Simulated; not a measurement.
Results of a calculation; reference values are marked as such.
Correlation energies from several functionals, in hartree. Species: Bh [Rn] 5f14 6d5 7s2; Tb4+ [Xe] 4f7; Cu+ [Ar] 3d10. Level of theory: non-relativistic Kohn-Sham, LDA (Slater exchange, Perdew-Wang correlation), spin-polarised, spherical densities, point nucleus (a radial shooting solver on a logarithmic mesh with Libxc functionals). Every spin shell is full or empty, so the densities are truly spherical. Functionals are evaluated on that one density, not self-consistently.

functional       Bh     Tb4+      Cu+
PW92        -11.543  -6.2279  -2.5134
VWN5        -11.588  -6.2545  -2.5254
PZ          -11.554  -6.2207  -2.5089
Wigner      -5.7136  -3.2334  -1.4921
PBE         -6.9781  -3.5448  -1.3253
PBEsol      -7.7626  -3.9913  -1.5183
P86         -7.8090  -4.0018  -1.5011
PW91        -7.4595  -3.8248  -1.4392
AM05        -10.947  -5.8393  -2.3138
OP (B88)    -5.8198  -3.1740  -1.3064
TPSS        -6.9718  -3.5460  -1.3284
SCAN        -7.0533  -3.5696  -1.3411
r2SCAN      -7.0552  -3.5870  -1.3479
B95         -8.7285  -4.4080  -1.5846
Tao-Mo      -6.8538  -3.4506  -1.2629

Run times: 3 timed runs behind this needed 0.26 to 0.52 s of wall time each, on one thread (processor not recorded).
